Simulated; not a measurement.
F$_{4}$Se, charge -1, doublet, geometry from GFN2-xTB (a state made from the parent by changing its charge; the spin is typed, not shown lowest) (a gas-phase anion, which may not be bound at this level); BLYP/6-31G** run with an electronic-structure code.

Starting point, a job that works:

The input:
Input:
```yaml
crystal:
  periodic: [false, false, false]
  atoms:
    - {symbol: Se, position_ang: [-0.00025658, 0.00068499, 0.13242530]}
    - {symbol: F, position_ang: [1.14760667, 1.56826327, -0.13096069]}
    - {symbol: F, position_ang: [1.56915908, -1.14798236, -0.11609372]}
    - {symbol: F, position_ang: [-1.14712202, -1.56955714, -0.11917598]}
    - {symbol: F, position_ang: [-1.56867442, 1.14668849, -0.13404295]}
basis:
  gaussian:
    orbitals: 6-31G__.json
hamiltonian:
  xc: blyp
total_charge: -1
magnetization: {spin_polarized: true, initial_magnetization: 1}
```
The basis file holds 6-31G** in the JSON format of the Basis Set Exchange.

It converges to -2800.64240 Eh.

Edit:
Input:
```diff
   gaussian:
-    orbitals: 6-31G__.json
+  orbitals: 6-31G__.json
 hamiltonian:
```

Task: What happens when this is run?

Result: The block under gaussian lost its indent. The program stops before any SCF cycle: `Error: YAML parse error: error: line 10 column 11: 'gaussian:' is empty; name the basis at 'orbitals', or remove the key`.

Edit:
```diff
 total_charge: -1
-magnetization: {spin_polarized: true, initial_magnetization: 1}
```

Task: Predict the outcome of the edited job.

Result: The magnetization block was left out for an open shell. The run ends without an error, but with the result of another method (restricted open-shell): -2800.64199 Eh against -2800.64240 Eh for the correct input (0.260 kcal/mol).

Edit:
```diff
   atoms:
-    - {symbol: Se, position_ang: [-0.00025658, 0.00068499, 0.13242530]}
+    - {symbol: Se, position: [-0.00025658, 0.00068499, 0.13242530]}
```

Task: Predict the outcome of the edited job.

Result: position was typed without its unit. The program stops before any SCF cycle: `Error: invalid value for 'crystal.atoms': an atom of a molecule in open space has symbol and position_ang alone`.

Edit:
```diff
   xc: blyp
-total_charge: -1
 magnetization: {spin_polarized: true, initial_magnetization: 1}
```

Task: Predict the outcome of the edited job.

Result: The charge was left out, so it is taken as 0. The program stops before any SCF cycle: `Error: a molecule whose nuclei and cores have a total charge of 70 cannot have a net charge of 0 together with 1 unpaired electrons`.
